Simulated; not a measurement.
Program: an electronic-structure code. Geometries: PBE0-D4/def2-TZVP. ΔE: electronic, gas phase. CCSD(T)/CBS adds triple-zeta CCSD(T) − MP2 to the extrapolated MP2 energy (def2 sets, frozen cores). This one scheme is used for every species. Functionals use def2-TZVPP. B3LYP here is the variant with VWN-RPA as its local correlation; programs differ in this. One conformer a species, not always the lowest.

Consider the ligand exchange at the Si–O bond: `CCO[Si](C)(F)F` + H–F → `C[Si](F)(F)F` + `CCO`.

`CCO[Si](C)(F)F`:

Cartesian coordinates in Å:
```
C -0.845 -0.607 -2.133
C 0.319 -0.988 -1.250
O 0.078 -0.635 0.107
Si 0.457 0.750 0.839
C 0.063 0.656 2.626
F 1.997 1.076 0.602
F -0.309 1.969 0.159
H -1.763 -1.081 -1.782
H -0.996 0.475 -2.138
H -0.659 -0.932 -3.159
H 0.476 -2.069 -1.267
H 1.244 -0.517 -1.601
H 0.308 1.596 3.123
H -1.000 0.455 2.771
H 0.632 -0.146 3.102
```

H–F:

Cartesian coordinates in Å:
```
F 0.206 -0.408 0.052
H -0.206 0.408 -0.052
```

`C[Si](F)(F)F`:

```xyz
8

C     0.054    0.367   -0.918
Si   -0.045   -0.311    0.777
F     0.434   -1.814    0.835
F     0.856    0.503    1.786
F    -1.521   -0.272    1.337
H     1.082    0.332   -1.284
H    -0.575   -0.211   -1.598
H    -0.284    1.405   -0.935
```

`CCO`:

Z-matrix (Å, degrees):
```
C
C 1 1.513
H 1 1.092 2 110.6
H 1 1.093 2 110.8 3 120.4
H 1 1.095 2 111.1 3 -120.1
O 2 1.413 1 112.9 3 56.8
H 2 1.099 1 110.2 3 -178.8
H 2 1.093 1 110.3 3 -60.9
H 6 0.961 2 108.2 1 58.8
```

```csv
level,ΔE (kJ/mol),difference from CCSD(T)/CBS
PBE-D4,-35.3,-2.0
r2SCAN-D4,-39.2,-5.9
PBE0-D4,-34.0,-0.7
B3LYP-D4,-33.0,0.3
ωB97X-V,-36.2,-2.9
ωB97M-V,-36.1,-2.8
B2PLYP,-40.5,-7.2
PBE,-43.0,-9.7
r2SCAN,-41.8,-8.5
PBE0,-41.0,-7.7
B3LYP,-44.9,-11.6
HF/def2-TZVPP,-45.5,-12.2
MP2/def2-TZVPP,-32.7,0.6
SCS-MP2/def2-TZVPP,-36.0,-2.7
CCSD/def2-TZVPP,-36.3,-3.0
CCSD(T)/def2-TZVPP,-34.6,-1.3
HF/def2-QZVPP,-46.7,-13.4
MP2/def2-QZVPP,-32.4,0.9
SCS-MP2/def2-QZVPP,-35.8,-2.5
HF/CBS(def2),-46.8,-13.5
MP2/CBS(def2),-31.5,1.8
CCSD/CBS(def2),-35.0,-1.7
CCSD(T)/CBS,-33.3,0
```

Largest T1 diagnostic among the species: 0.011.

In def2-TZVPP, CCSD(T) changes the Hartree–Fock value by +11.0 kJ/mol (the triples alone add +1.7 kJ/mol) and MP2 changes it by +12.8 kJ/mol. The D4 term adds +12.0 kJ/mol with B3LYP and +7.0 kJ/mol with PBE0; it sums over pairs of atoms, weighted by their polarisabilities, and B3LYP, whose exchange is more repulsive, gets the larger term.

CCSD(T)/CBS has its own doubt, a few kJ/mol and more with outer-core shells, so smaller differences from it don't rank the levels.

Wall times of runs on species here (2 to 15 atoms): CCSD(T)/def2-QZVPP single point, 0.75 s on 2 threads; PBE0-D4/def2-TZVPP single point (4 runs), 0.15 to 2.4 s each on 2 threads, plus one NVIDIA H100 GPU for one of the runs; r2SCAN-D4/def2-TZVPP single point (4 runs), 0.5 to 3.2 s each on 2 threads, plus one NVIDIA H100 GPU for one of the runs; wB97M-V/def2-TZVPP single point (4 runs), 0.55 to 7 s each on 2 threads, plus one NVIDIA H100 GPU for one of the runs; PBE0-D4/def2-TZVP relaxation (4 runs), 0.76 to 28 s each on 2 threads, plus one NVIDIA H100 GPU for one of the runs; PBE0-D4/def2-TZVP vibrational analysis (3 runs), 1.2 to 71 s each on 2 threads. The processor was AMD EPYC 7R13 (where recorded). Some hosts and some GPUs were shared, and the program was a development build.
